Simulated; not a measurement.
Reactions of ClGeH6NSi (`N[SiH2][GeH2][Cl]`).

Computed with an electronic-structure code on PBE0-D4/def2-TZVP structures; ΔE is electronic, products minus reactants. CBS: MP2 limit from def2 TZ/QZ plus the TZ coupled-cluster correction, frozen cores. This one scheme is used for every species. Functionals use def2-TZVPP. For Ge outer-core shells are correlated without core-valence functions, which leaves a few kJ/mol of doubt a bond. Scalar relativity is left out up to krypton. Each species was taken in one conformer, which may not be the lowest.

```json
{"reaction": "`N[SiH2][GeH2][Cl]` + NH₃ → `N[SiH2]N` + `[Cl][GeH3]`", "B2PLYP (kJ/mol)": "-49", "CCSD(T)/CBS(def2) (kJ/mol)": "-44"}
{"reaction": "`N[SiH2][GeH2][Cl]` + `O=CO` → `N[SiH2]OC=O` + `[Cl][GeH3]`", "B2PLYP (kJ/mol)": "-87", "CCSD(T)/CBS(def2) (kJ/mol)": "-84"}
{"reaction": "`N[SiH2][GeH2][Cl]` + `O[SiH2]S` → `N[SiH2][SiH](O)S` + `[Cl][GeH3]`", "B2PLYP (kJ/mol)": "28", "CCSD(T)/CBS(def2) (kJ/mol)": "27"}
{"reaction": "`N[SiH2][GeH2][Cl]` + CH₄ → `[CH3][GeH2][SiH2]N` + HCl", "B2PLYP (kJ/mol)": "103", "CCSD(T)/CBS(def2) (kJ/mol)": "96"}
{"reaction": "`N[SiH2][GeH2][Cl]` → `[Cl][GeH]` + `N[SiH3]`", "B2PLYP (kJ/mol)": "117", "CCSD(T)/CBS(def2) (kJ/mol)": "131"}
{"reaction": "`N[SiH2][GeH2][Cl]` + NH₃ → `N[SiH2][GeH2][NH2]` + HCl", "B2PLYP (kJ/mol)": "85", "CCSD(T)/CBS(def2) (kJ/mol)": "83"}
{"reaction": "`N[SiH2][GeH2][Cl]` → `[NH2][GeH2][Cl]` + `[SiH2]`", "B2PLYP (kJ/mol)": "272", "CCSD(T)/CBS(def2) (kJ/mol)": "279"}
{"reaction": "`N[SiH2][GeH2][Cl]` + H₂ → `N[SiH2][GeH3]` + HCl", "B2PLYP (kJ/mol)": "55", "CCSD(T)/CBS(def2) (kJ/mol)": "54"}
{"reaction": "`N[SiH2][GeH2][Cl]` + `[SH][GeH3]` → `N[SiH2][S][GeH3]` + `[Cl][GeH3]`", "B2PLYP (kJ/mol)": "-56", "CCSD(T)/CBS(def2) (kJ/mol)": "-58"}
{"reaction": "`N[SiH2][GeH2][Cl]` + CH₄ → `C[SiH2][GeH2][Cl]` + NH₃", "B2PLYP (kJ/mol)": "51", "CCSD(T)/CBS(def2) (kJ/mol)": "46"}
```

Largest T1 diagnostic: 0.016, for `O=CO`.

Wall-clock times of runs on species here (2 to 13 atoms): PBE0-D4/def2-TZVPP single point (21 runs), 0.05 to 11 s each on 2 to 4 threads; CCSD(T)/def2-TZVPP single point (21 runs), 0.1 s to 4.8 min each on 2 to 4 threads, plus one NVIDIA H100 GPU for one of the runs; PBE0-D4/def2-TZVP relaxation (21 runs), 0.15 s to 3.9 min each on 2 to 4 threads; PBE0-D4/def2-TZVP vibrational analysis (18 runs), 0.15 s to 6.4 min each on 2 to 4 threads. They ran on various AMD EPYC, Arm Neoverse and Intel Xeon processors (where recorded). Some hosts and some GPUs were shared, so the times are rough. The program was a development build.
